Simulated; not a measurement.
Rn XXXVI, 51 electrons, occupied as [Kr] 4d10 4f5. Calculated with a radial shooting solver on a logarithmic mesh with Libxc functionals: Dirac Kohn-Sham, exchange-only PBE, spin-unpolarised, spherical densities, finite nucleus; open shells fill j = l - 1/2 first; Fermi nuclear charge, rms radius 5.6915 fm.

Spin-orbit splittings of the eigenvalues, e(l+1/2) - e(l-1/2), with zeta = 2 splitting/(2l+1) and mean radii in bohr:

shell,occ.,splitting (eV),zeta (eV),<r> j=l-1/2,<r> j=l+1/2
2p,6,2751,1834,0.05102,0.06045
3p,6,627.2,418.1,0.1527,0.1695
3d,10,131.4,52.57,0.1467,0.1518
4p,6,177.8,118.5,0.3397,0.3686
4d,10,35.43,14.17,0.3609,0.3692
4f,5,9.860,2.817,0.3451,0.3487

Cost: the calculation behind this took 0.1 s (wall time) on one thread (processor not recorded).
